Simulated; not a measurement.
Results of a calculation; reference values are marked as such.
Task: Rg I, 111 electrons, occupied as [Rn] 5f14 6d10 7s1 (a chosen configuration; the ground configuration is not known). Level of theory: scalar-relativistic Kohn-Sham, r2SCAN, spin-polarised, spherical densities, finite nucleus; open shells are filled with parallel spins first (spin-orbit coupling, left out, can overturn this in heavy ions); meta-GGA in the generalised Kohn-Sham scheme; Fermi nuclear charge, rms radius 6.05 fm (estimated from 0.836 A^(1/3) + 0.57 fm) (a radial shooting solver on a logarithmic mesh with Libxc functionals). Some entries of the table are withheld. Estimate them.

| orbital | occ. | eigenvalue (eV) | <r^2> (bohr^2) |
|---|---|---|---|
| 1s up | 1 | -187667.2 | 0.0001452 |
| 1s down | 1 | -187667.2 | 0.0001452 |
| 2s up | 1 | -38070.46 | 0.002113 |
| 2s down | 1 | -38070.45 | 0.002113 |
| 2p up | 3 | -28789.67 | 0.002181 |
| 2p down | 3 | -28789.67 | 0.002181 |
| 3s up | 1 | -10190.17 | 0.01373 |
| 3s down | 1 | -10190.16 | 0.01373 |
| 3p up | 3 | -7705.579 | 0.01639 |
| 3p down | 3 | -7705.570 | 0.01639 |
| 3d up | 5 | -6162.848 | 0.01400 |
| 3d down | 5 | -6162.841 | 0.01400 |
| 4s up | 1 | -2898.141 | 0.06138 |
| 4s down | 1 | -2898.124 | 0.06138 |
| 4p up | 3 | -2092.534 | 0.07726 |
| 4p down | 3 | -2092.513 | 0.07726 |
| 4d up | 5 | -1502.852 | 0.08346 |
| 4d down | 5 | -1502.831 | 0.08346 |
| 4f up | 7 | -951.9319 | 0.07580 |
| 4f down | 7 | -951.9140 | 0.07580 |
| 5s up | 1 | -739.6618 | 0.2395 |
| 5s down | 1 | -739.6491 | 0.2395 |
| 5p up | 3 | -474.5520 | 0.3195 |
| 5p down | 3 | -474.5336 | 0.3194 |
| 5d up | 5 | -260.6294 | 0.4114 |
| 5d down | 5 | -260.5930 | 0.4114 |
| 6s down | 1 | -127.4704 | 1.017 |
| 6s up | 1 | -127.4704 | 1.017 |
| 5f up | 7 | -63.9883 | (1) |
| 5f down | 7 | -63.9501 | (2) |
| 6p up | 3 | -57.3920 | (3) |
| 6p down | 3 | -57.3763 | (4) |
| 7s up | 1 | -9.0546 | 7.334 |
| 7s down | 0 | -7.8209 | 7.532 |
| 6d up | 5 | -6.7722 | (5) |
| 6d down | 5 | -6.2501 | (6) |

Result: 
(1) 5f up <r^2> (bohr^2): 0.6214
(2) 5f down <r^2> (bohr^2): 0.6213
(3) 6p up <r^2> (bohr^2): 1.629
(4) 6p down <r^2> (bohr^2): 1.617
(5) 6d up <r^2> (bohr^2): 4.097
(6) 6d down <r^2> (bohr^2): 3.991

Cost: the run behind this took 0.34 s on one thread (processor not recorded).
